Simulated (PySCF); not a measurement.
Isomers of C3H7N. Isolated molecules, 0 K electronic values unless said otherwise. One relaxed conformer stands for each flexible species; it need not be the lowest. Strings in code marks are SMILES.

All values below come from PySCF with PBE0-D4/def2-TZVP. All candidates: neutral, multiplicity 1. Excitations are Tamm–Dancoff values on a coarser integration grid. The basis has no diffuse functions, so Rydberg states are missing or too high.

| Quantity | Value |
|---|---|
| HOMO–LUMO gap | 6.88 eV |
| brightest of the four lowest singlets (TDA) | 6.90 eV |
| T1 excitation (TDA) | 4.02 eV |

### Question
Say which member has these values.
(A) `C/C=C/N`
(B) `C=CNC` (C–C–N–C torsion 152°)
(C) `C/C=N\C`
(D) `C=NCC` (C–N–C–C torsion 122°)

### Answer
A, `C/C=C/N`. The others give `C=NCC` (C–N–C–C torsion 122°): 7.04 eV, 8.11 eV, 4.11 eV; `C=CNC` (C–C–N–C torsion 152°): 6.72 eV, 6.46 eV, 3.94 eV; `C/C=N\C`: 6.94 eV, 8.08 eV, 4.11 eV
